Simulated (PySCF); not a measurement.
Match the calculated data to a structure.

All candidates are C9H7N.

| technique | computed result |
| --- | --- |
| NMR, other nuclei | isotropic shieldings of nuclei other than C and H, by class: -88 (1 N) ppm [GIAO PBE0/pcSseg-1] |
| 13C NMR | chemical shifts (computed TMS as zero) by class: 157.8 (1 C), 150.3 (1 C), 140.3 (1 C), 135.2 (1 C), 133.7 (1 C), 133.0 (1 C), 132.3 (1 C), 131.8 (1 C), 125.4 (1 C) ppm [GIAO PBE0/pcSseg-1] |
| Dipole | 2.57 D [PBE0/pcSseg-1] |
| 1H NMR | chemical shifts (computed TMS as zero) by class: 9.59 (1 H), 9.12 (1 H), 8.27 (1 H), 8.20 (1 H), 8.04 (1 H), 7.95 (1 H), 7.83 (1 H) ppm [GIAO PBE0/pcSseg-1] |
| Rotational structure | rotational constants A, B, C: 3.246, 1.254, 0.904 GHz [GFN2-xTB] |

The electronic properties come from PySCF, for the isolated species, density fitting. Levels stand in brackets. Geometry: GFN2-xTB; no solvent, vibrations or thermal averaging. NMR classes are plain means over equivalent atoms (diastereotopic ones count apart unless rotation or inversion swaps them), as if these changed places fast.

Question: Which candidate is it?
A. `C=Cc1ccccc1C#N`
B. `C#CC#CCn1cccc1`
C. `c1ccc2cnccc2c1`
D. `N#CC#CC1=CCC=CC1`

Answer: C. It is `c1ccc2cnccc2c1`. Numbering: `[cH:1]1[cH:2][cH:3][c:4]2[cH:5][n:6][cH:7][cH:8][c:9]2[cH:10]1`. Its formula, C9H7N, gives 7 degrees of unsaturation: 2 rings and 5 π bonds in the structure found (Kekulé form). 9 carbons fall into 9 classes; from least to most shielded: aromatic CH next to a ring nitrogen [C5] (157.8 ppm), aromatic CH next to a ring nitrogen [C7] (150.3 ppm), ring-fusion aromatic carbon [C9] (140.3 ppm), aromatic CH carbon [C1] (135.2 ppm), aromatic CH carbon [C3] (133.7 ppm), aromatic CH carbon [C10] (133.0 ppm), aromatic CH carbon [C2] (132.3 ppm), ring-fusion aromatic carbon [C4] (131.8 ppm), aromatic CH carbon [C8] (125.4 ppm). Hydrogen classes from least to most shielded: 1 H on an aromatic CH next to a ring nitrogen, C5 (9.59 ppm), 1 H on an aromatic CH next to a ring nitrogen, C7 (9.12 ppm), 1 H on an aromatic CH carbon, C3 (8.27 ppm), 1 H on an aromatic CH carbon, C10 (8.20 ppm), 1 H on an aromatic CH carbon, C1 (8.04 ppm), 1 H on an aromatic CH carbon, C2 (7.95 ppm), 1 H on an aromatic CH carbon, C8 (7.83 ppm). The other shieldings belong to: -88 ppm, pyridine-type nitrogen [N6]. The optimised geometry has point group Cs and is an asymmetric top.

The others, at the same levels:
- `N#CC#CC1=CCC=CC1` fails: its computed 13C shifts are 152.8 (1 C), 130.6 (1 C), 129.0 (1 C), 120.2 (1 C), 111.7 (1 C), 86.6 (1 C), 73.6 (1 C), 32.7 (1 C), 32.1 (1 C) ppm, 1H shifts are 6.96 (1 H), 6.02 (1 H), 5.96 (1 H), 3.11 (2 H), 3.00 (2 H) ppm and rotational constant A is 4.992 GHz (against 3.246 GHz).
- `C#CC#CCn1cccc1` fails: it has 7 carbon classes against 9; its computed 13C shifts are 123.7 (2 C), 115.9 (2 C), 78.7 (1 C), 76.3 (1 C), 76.0 (1 C), 73.3 (1 C), 41.6 (1 C) ppm, 1H shifts are 6.61 (2 H), 6.47 (2 H), 4.74 (2 H), 1.42 (1 H) ppm and rotational constant A is 3.467 GHz (against 3.246 GHz).
- `C=Cc1ccccc1C#N` fails: its computed 13C shifts are 146.7 (1 C), 141.9 (1 C), 141.2 (1 C), 137.6 (1 C), 133.4 (1 C), 129.0 (1 C), 124.6 (1 C), 123.3 (1 C), 116.5 (1 C) ppm, 1H shifts are 8.10 (1 H), 7.97 (1 H), 7.79 (1 H), 7.63 (1 H), 7.58 (1 H), 6.40 (1 H), 5.94 (1 H) ppm and rotational constant A is 1.669 GHz (against 3.246 GHz).

Each candidate is one conformer, not necessarily the lowest. Dipoles, sizes and rotational constants follow the conformer. The torsions of the flexible species, by atom-mapped SMILES:
- `[CH:1]#[C:2][C:3]#[C:4][CH2:5][n:6]1[cH:7][cH:8][cH:9][cH:10]1`: C4–C5–N6–C7 88°
- `[CH2:1]=[CH:2][c:3]1[cH:4][cH:5][cH:6][cH:7][c:8]1[C:9]#[N:10]`: C1–C2–C3–C4 15°

Timing: 4 timed runs behind this (PBE0/pcSseg-1 NMR shielding; inputs of 17 atoms) took 32 to 78 s of wall time each, on one thread of Arm Neoverse N1 or Arm Neoverse V1 (where recorded). Some hosts were shared, so the times are rough.
